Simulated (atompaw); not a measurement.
# Building the PAW (atompaw) potential for potassium (PBE, scalar-relativistic).

| Item | Value |
| --- | --- |
| Element | potassium (K) |
| Generator | atompaw 4.2.0.5 |
| Type | PAW |
| Functional | PBE |
| Relativity | scalar-relativistic |
| Frozen core | [Ar] |
| Valence charge | 1 |
| Reference configuration | 4s1 4p0 |
| Partial waves | 4s (bound): rc 3.00 bohr; 4s channel at 4.25 Ry: rc 3.00 bohr; 4p (bound, empty): rc 3.00 bohr; 4p channel at 5.3 Ry: rc 3.00 bohr; 3d channel at 0.1 Ry: rc 3.00 bohr; 3d channel at 2.3 Ry: rc 3.00 bohr |
| Local potential | ultrasoft scheme with l = 3 at 1 Ry, radius 1.95 bohr |
| Core correction | smooth core density matched at 2.45 bohr |
| Augmentation charge | gaussian compensation charge, radius 2.85 bohr; PAW radius 3.00 bohr; waves and projectors: custom rrkj vanderbiltortho |

Task: Is a potential produced?

Result: No. atompaw 4.2.0.5 stopped with "atompaw: The overlap operator has at least one negative eigenvalue!": the overlap operator built from these waves and projectors is not positive definite.

Run time: the atompaw run behind this lasted 5.7 s of wall time on one thread (processor not recorded).
